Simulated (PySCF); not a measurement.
**Polarisability and C₆ of At²⁺ (astatine, charge +2)**

[Xe] 4f14 5d10 6s2 6p3, high-spin 4S determinant. Computed with PySCF 2.14 in aug-cc-pwCVTZ-DK3 with one added diffuse shell each of s, d, f type (12s10p9d6f1g, 138 functions), with scalar relativity by spin-free X2C-1e. Coupled (time-dependent) response in atomic units; α is the mean over directions.

```
method  mean α (bohr³)  C₆ (like pair)  S(−4)
   UHF           15.83           131.7  42.25
```

S(−4) is the Cauchy moment in α(ω) = α(0) + S(−4) ω² + …

α(iu) at UHF:

```csv
u (hartree),α(iu) (bohr³)
0,15.83
0.0500,15.73
0.100,15.42
0.200,14.33
0.300,12.86
0.500,9.872
0.750,7.073
1.00,5.291
1.50,3.364
2.00,2.392
3.00,1.428
5.00,0.6824
```

A single London oscillator, α(iu) = α/(1 + u²/ω²), gives C₆ = (3/4) ω α². Matching the computed C₆ needs ω = 4 × 131.7 / (3 × 15.83²) = 0.701 hartree.

For an ion, C₆ is the dispersion term alone; charge-induced terms of lower order in 1/R come first.

Spin-orbit coupling, which splits the p, d and f shells strongly at this Z, is absent. Spin-orbit coupling is strong in this species (close to jj coupling), so the high-spin LS determinant is a model state, not a physical level.
